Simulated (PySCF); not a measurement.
# Shieldings and the share of exact exchange

Molecule: SMILES C(#C)BP, C₂H₄BP.

Bonds (- single, = double, # triple, : aromatic): C1#C2 1.220 Å, C2-B3 1.511 Å, B3-P4 1.880 Å. C1 carries H5; B3 carries H6; P4 carries H7, H8.

GIAO shieldings (ppm, equivalent atoms averaged) in PySCF on the PBE0-D3(BJ)/def2-SVP geometry, basis pcSseg-2, gas phase, non-relativistic:

| functional | exact exchange (%) | σ(C2) | σ(B3) | σ(P4) |
| --- | --- | --- | --- | --- |
| BLYP | 0 | 72.5 | 16.8 | 405.6 |
| BP86 | 0 | 75.8 | 20.3 | 420.0 |
| PBE | 0 | 75.1 | 18.8 | 422.8 |
| mPW1PW91 | 25 | 86.7 | 22.5 | 444.2 |
| HF | 100 | 116.0 | 38.4 | 491.9 |

Task: Fit each shielding as a line in the percentage of exact exchange.

Result: σ(C2) = 74.8 + 0.42 x (rms 1.3 ppm); σ(B3) = 18.4 + 0.20 x (rms 1.2 ppm); σ(P4) = 418.0 + 0.76 x (rms 6.9 ppm). The functionals also differ in their semilocal parts, which the line can't hold; Hartree–Fock has no correlation at all.

Task: What does the line predict for B3LYP (20 %), and what does the run give?

Result: σ(C2): 83.2 predicted, 81.9 computed; σ(B3): 22.4 predicted, 19.4 computed; σ(P4): 433.2 predicted, 424.9 computed ppm.

Wall times with 8 atoms in the input: mPW1PW91/pcSseg-2 NMR shielding, 12 s; HF/pcSseg-2 NMR shielding, 14 s; B3LYP/pcSseg-2 NMR shielding, 24 s; BP86/pcSseg-2 NMR shielding, 31 s; PBE/pcSseg-2 NMR shielding, 32 s; BLYP/pcSseg-2 NMR shielding, 32 s. They ran on one thread of Arm Neoverse N1 (where recorded). This isn't a like-for-like benchmark. Some hosts were shared with other jobs.
